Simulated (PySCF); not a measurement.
A mixed set of molecules. Theory: TDDFT PBE0/def2-SVPD, vertical, gas phase, core orbitals frozen in the response in PySCF. Geometries: PBE0-D3(BJ)/def2-SVP; one conformer of each isolated species. Triplets are in the Tamm–Dancoff approximation. Atoms past krypton carry core potentials; spin–orbit coupling is left out.

**Question.** Rank by computed lowest singlet excitation energy, highest first.
A. `CCS` (C2H6S)
B. `N#CC1C=[CH][GeH2][CH]=1` (C5H5GeN)
C. `[O+]#[C-]->[Ru+]1234([SH])(<-[C-]#[O+])<-[cH]5[cH]->1[cH]->2[cH-]->3[cH]->45` (C7H6O2RuS)
D. `O=CC(F)(F)F` (C2HF3O)

**Answer.** A (5.48 eV), B (4.30 eV), D (4.13 eV), C (3.04 eV).

```tsv
SMILES	S1 (eV)	α (au)	HOMO (eV)	T1 (eV)	LUMO (eV)	f (S1)	S1 mainly
CCS	5.48	48.8	-6.83	5.04	0.22	0.009	H→L (92%)
N#CC1=[CH][GeH2][CH]=C1	4.30	90.6	-7.50	–	-2.46	0.040	H→L (97%)
O=CC(F)(F)F	4.13	30.8	-8.87	3.42	-2.29	0.000	H→L (99%)
[O+]#[C-]->[Ru+]1234([SH])(<-[C-]#[O+])<-[cH]5[cH]->1[cH]->2[cH-]->3[cH]->45	3.04	136.1	-5.96	2.62	-1.34	0.001	H→L (96%)
```

H and L stand for HOMO and LUMO; a dash means that no computed state gives the value.

- `CCS`: Löwdin shares by element: HOMO sulfur 76%, carbon 10% or more, hydrogen 6% or more; LUMO sulfur 47%, carbon 20%, hydrogen 15% or more (atoms not listed hold the other 18%).
- `N#CC1=[CH][GeH2][CH]=C1`: Löwdin shares by element: HOMO carbon 81% or more (atoms not listed hold the other 19%); LUMO carbon 67% or more (atoms not listed hold the other 33%).
- `O=CC(F)(F)F`: S1 has the pattern of n→π* at C=O.
- `[O+]#[C-]->[Ru+]1234([SH])(<-[C-]#[O+])<-[cH]5[cH]->1[cH]->2[cH-]->3[cH]->45`: for S1 the Löwdin share of ruthenium is 14% in HOMO and 42% in LUMO.

Time and hardware: 4 timed runs behind this (TDDFT PBE0/def2-SVPD; inputs of 7 to 17 atoms) took 5.9 s to 1.7 min of wall time each, on one thread of AMD EPYC 7R43 or AMD EPYC 9R45 (where recorded). Some hosts were shared with other jobs, which can slow a run.
